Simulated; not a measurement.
Reactions of C₂H₈OSSi (`C[SiH](O)CS`).

Computed with an electronic-structure code on PBE0-D4/def2-TZVP structures; ΔE is electronic, products minus reactants. CCSD(T)/CBS is the MP2 limit (def2-TZVPP, def2-QZVPP) plus CCSD(T) − MP2 in def2-TZVPP, frozen cores. This one scheme is used for every species. Functionals use def2-TZVPP. B3LYP here is the variant with VWN-RPA as its local correlation; programs differ in this. For Br outer-core shells are correlated without core-valence functions, which leaves a few kJ/mol of doubt a bond. Scalar relativity is left out up to krypton. One conformer a species, not always the lowest.

| reaction | r2SCAN-D4 (eV) | ωB97M-V (eV) | B3LYP-D4 (eV) |
| --- | --- | --- | --- |
| `C[SiH](O)CS` + H₂S → `C[SiH](S)CS` + H₂O | 0.37 | 0.40 | 0.40 |
| `C[SiH](O)CS` + H₂ → `C[SiH2]O` + CH₃SH | -0.07 | -0.10 | -0.12 |
| `C[SiH](O)CS` → `O[SiH]` + `CCS` | 2.62 | 2.39 | 2.36 |
| `C[SiH](O)CS` + HBr → `C[SiH](O)Br` + CH₃SH | -1.09 | -1.07 | -1.07 |
| `C[SiH](O)CS` + `[SiH3]SS` → `C[SiH](O)S` + `[SiH3]SCS` | -0.61 | -0.59 | -0.57 |
| `C[SiH](O)CS` → `[SiH3]OCCS` | 1.44 | 1.42 | 1.34 |
| `C[SiH](O)CS` + `NCF` → `O[SiH](F)CS` + `CCN` | -1.50 | -1.52 | -1.50 |
| `C[SiH](O)CS` + `BO[Si](C)(O)O` → `C[SiH](O)O[Si](C)(O)O` + `BCS` | 0.11 | 0.11 | 0.11 |

Task: Give the CCSD(T)/CBS values in the same order. (An estimate is asked.)

Result: the program gave: 0.34, -0.10, 2.44, -1.08, -0.61, 1.41, -1.61, 0.10 eV.

Largest T1 diagnostic: 0.016, for `O[SiH]`.

Wall-clock times of runs on species here (2 to 18 atoms): PBE0-D4/def2-TZVPP single point (21 runs), 0.05 to 5.5 s each on 2 to 4 threads, plus one NVIDIA H100 GPU for 2 of the runs; PBE0-D4/def2-TZVP vibrational analysis (16 runs), 0.15 s to 4.7 min each on 2 to 4 threads. They ran on various AMD EPYC, Arm Neoverse and Intel Xeon processors (where recorded). Some hosts and some GPUs were shared, and the program was a development build.
